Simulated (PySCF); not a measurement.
C8H8ClP.
SMILES with atom numbers: `[Cl:1][c:2]1[cH:3][c:4]([CH:5]2[CH2:6][CH2:7]2)[cH:8][cH:9][p:10]1` (hydrogens: H11 on C3; H12 on C5; H13, H14 on C6; H15, H16 on C7; H17 on C8; H18 on C9)

The same species was optimised twice, with GFN2-xTB and with PBE0-D3(BJ)/def2-SVP (PySCF), and the same property calculations (PySCF, gas phase) were run on both structures.

```json
{"coordinate": "C8–C9 (Å)", "GFN2-xTB": "1.376", "PBE0-D3(BJ)/def2-SVP": "1.389", "change": "+0.013"}
{"coordinate": "C2–C3 (Å)", "GFN2-xTB": "1.377", "PBE0-D3(BJ)/def2-SVP": "1.388", "change": "+0.011"}
{"coordinate": "C3–C4 (Å)", "GFN2-xTB": "1.393", "PBE0-D3(BJ)/def2-SVP": "1.403", "change": "+0.010"}
{"coordinate": "C2–P10 (Å)", "GFN2-xTB": "1.743", "PBE0-D3(BJ)/def2-SVP": "1.751", "change": "+0.008"}
{"coordinate": "C4–C5 (Å)", "GFN2-xTB": "1.477", "PBE0-D3(BJ)/def2-SVP": "1.485", "change": "+0.008"}
{"coordinate": "C4–C8 (Å)", "GFN2-xTB": "1.395", "PBE0-D3(BJ)/def2-SVP": "1.401", "change": "+0.006"}
{"coordinate": "Cl1–C2 (Å)", "GFN2-xTB": "1.739", "PBE0-D3(BJ)/def2-SVP": "1.742", "change": "+0.003"}
{"coordinate": "C9–P10 (Å)", "GFN2-xTB": "1.734", "PBE0-D3(BJ)/def2-SVP": "1.736", "change": "+0.002"}
{"coordinate": "C5–C6 (Å)", "GFN2-xTB": "1.508", "PBE0-D3(BJ)/def2-SVP": "1.509", "change": "+0.001"}
{"coordinate": "C6–C7 (Å)", "GFN2-xTB": "1.490", "PBE0-D3(BJ)/def2-SVP": "1.490", "change": "0.000"}
{"coordinate": "C5–C7 (Å)", "GFN2-xTB": "1.508", "PBE0-D3(BJ)/def2-SVP": "1.509", "change": "+0.001"}
{"coordinate": "Cl1–C2–P10 (°)", "GFN2-xTB": "115.3", "PBE0-D3(BJ)/def2-SVP": "116.3", "change": "+1.0"}
{"coordinate": "C3–C2–P10 (°)", "GFN2-xTB": "127.1", "PBE0-D3(BJ)/def2-SVP": "126.5", "change": "-0.6"}
{"coordinate": "Cl1–C2–C3 (°)", "GFN2-xTB": "117.6", "PBE0-D3(BJ)/def2-SVP": "117.2", "change": "-0.4"}
{"coordinate": "C2–C3–C4 (°)", "GFN2-xTB": "123.5", "PBE0-D3(BJ)/def2-SVP": "123.9", "change": "+0.4"}
{"coordinate": "C4–C5–C7 (°)", "GFN2-xTB": "121.3", "PBE0-D3(BJ)/def2-SVP": "121.7", "change": "+0.4"}
{"coordinate": "C2–P10–C9 (°)", "GFN2-xTB": "98.0", "PBE0-D3(BJ)/def2-SVP": "98.3", "change": "+0.3"}
{"coordinate": "C4–C8–C9 (°)", "GFN2-xTB": "124.4", "PBE0-D3(BJ)/def2-SVP": "124.1", "change": "-0.3"}
{"coordinate": "C8–C9–P10 (°)", "GFN2-xTB": "126.5", "PBE0-D3(BJ)/def2-SVP": "126.8", "change": "+0.3"}
{"coordinate": "C3–C4–C5–C6 (°)", "GFN2-xTB": "-35", "PBE0-D3(BJ)/def2-SVP": "-36", "change": "-1"}
```

Rotational constants: A = 1539, B = 692.8, C = 496.3 MHz (GFN2-xTB) against A = 1518, B = 687.9, C = 491.7 MHz (PBE0-D3(BJ)/def2-SVP). Point groups within 0.08 Å: Cs and Cs. Atoms that the bonding makes alike are paired by their places after alignment.

On the GFN2-xTB structure: HOMO (eV) -6.79 [PBE0/pcSseg-1]; LUMO (eV) -1.66 [PBE0/pcSseg-1]; dipole (D) 3.57 [PBE0/pcSseg-1]; GIAO shielding of Cl1 (ppm) 658.0 [PBE0/pcSseg-1]; GIAO shielding of C2 (ppm) 3.5 [PBE0/pcSseg-1]; GIAO shielding of C3 (ppm) 53.5 [PBE0/pcSseg-1]; GIAO shielding of C4 (ppm) 31.5 [PBE0/pcSseg-1]; GIAO shielding of C5 (ppm) 166.0 [PBE0/pcSseg-1]; GIAO shielding of C6/C7 (mean) (ppm) 170.9 [PBE0/pcSseg-1]; GIAO shielding of C8 (ppm) 49.6 [PBE0/pcSseg-1]; GIAO shielding of C9 (ppm) 20.4 [PBE0/pcSseg-1].

Q: What do these properties become on the PBE0-D3(BJ)/def2-SVP structure?

A: 
```
                                    property          level  on GFN2-xTB  on PBE0-D3(BJ)/def2-SVP  change
                                   HOMO (eV)  PBE0/pcSseg-1        -6.79                    -6.80   -0.01
                                   LUMO (eV)  PBE0/pcSseg-1        -1.66                    -1.68   -0.02
                                  dipole (D)  PBE0/pcSseg-1         3.57                     3.55   -0.02
energy, GFN2-xTB geometry as zero (kcal/mol)  PBE0/pcSseg-1          0.0                     -0.3    -0.3
                 GIAO shielding of Cl1 (ppm)  PBE0/pcSseg-1        658.0                    654.0    -4.0
                  GIAO shielding of C2 (ppm)  PBE0/pcSseg-1          3.5                      1.0    -2.5
                  GIAO shielding of C3 (ppm)  PBE0/pcSseg-1         53.5                     50.5    -3.0
                  GIAO shielding of C4 (ppm)  PBE0/pcSseg-1         31.5                     29.4    -2.1
                  GIAO shielding of C5 (ppm)  PBE0/pcSseg-1        166.0                    165.0    -1.0
        GIAO shielding of C6/C7 (mean) (ppm)  PBE0/pcSseg-1        170.9                    168.8    -2.1
                  GIAO shielding of C8 (ppm)  PBE0/pcSseg-1         49.6                     47.2    -2.4
                  GIAO shielding of C9 (ppm)  PBE0/pcSseg-1         20.4                     18.7    -1.7
```

The heavy atoms differ by 0.015 Å rms after alignment (one structure mirrored). Among bonds between heavy atoms C8–C9 changes most (+0.013 Å). Changes are differences of the printed values. Neither structure is proved a minimum here.

The values belong to the conformer `[Cl:1][c:2]1[cH:3][c:4]([CH:5]2[CH2:6][CH2:7]2)[cH:8][cH:9][p:10]1`: C3–C4–C5–C6 -36°.

Wall times with 18 atoms in the input: PBE0/pcSseg-1 NMR shielding (2 runs), 32 to 89 s each; PBE0-D3(BJ)/def2-SVP geometry optimisation, 3.1 min. They ran on one thread of Intel Xeon 6975P-C or Intel Xeon Platinum 8488C. This isn't a like-for-like benchmark. The hosts were shared with other jobs.
